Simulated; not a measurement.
Fl, configuration [Rn] 5f14 6d10 7s2 7p2 (a chosen configuration; the ground configuration is not known).

All-electron calculation, Dirac Kohn-Sham, PBE, spin-unpolarised, spherical densities, point nucleus; open shells fill j = l - 1/2 first. Program: a radial shooting solver on a logarithmic mesh with Libxc functionals.

Energy parts (hartree):
total: -49961.5778
kinetic: 75267.3782
electron-nucleus: -142137.4889
Hartree: 17642.5902
exchange-correlation: -734.0574

Orbitals (lengths in bohr, moments of r in powers of bohr; r(90%) holds 90 % of the orbital's charge):
orbital  occ.  eigenvalue (hartree)       <r^4>  r(90%)
1s1/2       2             -7459.142   5.371e-08  0.0180
2s1/2       2             -1530.128   6.359e-06  0.0626
2p1/2       2             -1481.425   3.332e-06  0.0527
2p3/2       4             -1036.481  0.00001082  0.0713
3s1/2       2             -411.2181   0.0002323   0.153
3p1/2       2             -389.9913   0.0001889   0.146
3p3/2       4             -281.9524   0.0004407   0.180
3d3/2       4             -253.0569   0.0002638   0.159
3d5/2       6             -235.2187   0.0003249   0.167
4s1/2       2             -118.4456    0.004369   0.317
4p1/2       2             -108.5113    0.004239   0.315
4p3/2       4             -77.54700    0.008749   0.377
4d3/2       4             -63.43792    0.008226   0.373
4d5/2       6             -58.59019    0.009739   0.389
4f5/2       6             -40.10017    0.007851   0.370
4f7/2       8             -38.66581    0.008490   0.377
5s1/2       2             -31.24993     0.06260   0.613
5p1/2       2             -26.87937     0.06869   0.628
5p3/2       4             -17.90697      0.1400   0.750
5d3/2       4             -11.93079      0.1821   0.804
5d5/2       6             -10.69016      0.2172   0.840
5f5/2       6              -3.60349      0.4359   1.000
5f7/2       8              -3.33310      0.4806    1.02
6s1/2       2              -5.89161       1.041    1.24
6p1/2       2              -4.30439       1.383    1.33
6p3/2       4              -2.35536       3.387    1.66
6d3/2       4              -0.62148       11.19    2.23
6d5/2       6              -0.46548       16.01    2.44
7s1/2       2              -0.49493       46.00    3.20
7p1/2       2              -0.18052       150.9    4.29
7p3/2       0              -0.05067        1078    7.01

The highest occupied level is 7p1/2 at -4.912 eV. Summed over all electrons, <r^2> = 83.58 bohr^2, which gives a Langevin (diamagnetic) susceptibility term of -66.2 x 10^-6 cm^3/mol. The density falls to 0.001 e/bohr^3 at r = 4.45 bohr.

Cost: the calculation behind this needed 0.23 s of wall time on one thread of Arm Neoverse V2. The host was shared with other jobs.
